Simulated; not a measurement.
The numbers below are computed, except where a source is named.
Sr4+, 34 electrons, occupied as [Ar] 3d10 4s2 4p(up 2, down 2) (spins set by hand, not the high-spin state).

Level of theory: scalar-relativistic Kohn-Sham, BLYP, spin-polarised, spherical densities, finite nucleus; Fermi nuclear charge, rms radius 4.224 fm (a radial shooting solver on a logarithmic mesh with Libxc functionals).

Energy parts (hartree):
| part | energy |
|---|---|
| total | -3175.63846 |
| kinetic | 3256.79314 |
| electron-nucleus | -7588.95859 |
| Hartree | 1260.53940 |
| exchange-correlation | -104.01241 |

Orbitals (lengths in bohr, moments of r in powers of bohr; r(90%) holds 90 % of the orbital's charge):
orbital,occ.,eigenvalue (hartree),<r^2>,<r>,r(90%)
1s,2,-587.6046,0.002067,0.03916,0.0701
2s,2,-81.09577,0.03507,0.1725,0.267
2p,6,-72.27120,0.02764,0.1503,0.245
3s,2,-14.00557,0.2777,0.4918,0.730
3p,6,-11.15707,0.2895,0.4980,0.756
3d,10,-6.45051,0.3002,0.4966,0.805
4s,2,-3.08644,1.901,1.297,1.88
4p,4,-2.36887,2.373,1.444,2.12

The highest occupied level is 4p at -64.460 eV. The density falls to 0.001 e/bohr^3 at r = 3.00 bohr. Summed over all electrons, <r^2> = 18.83 bohr^2, which gives a Langevin (diamagnetic) susceptibility term of -14.9 x 10^-6 cm^3/mol. The electron density at the nucleus is 6.201e+04 e/bohr^3 (large components only).

Cost: the calculation behind this took 0.17 s on one thread (processor not recorded).
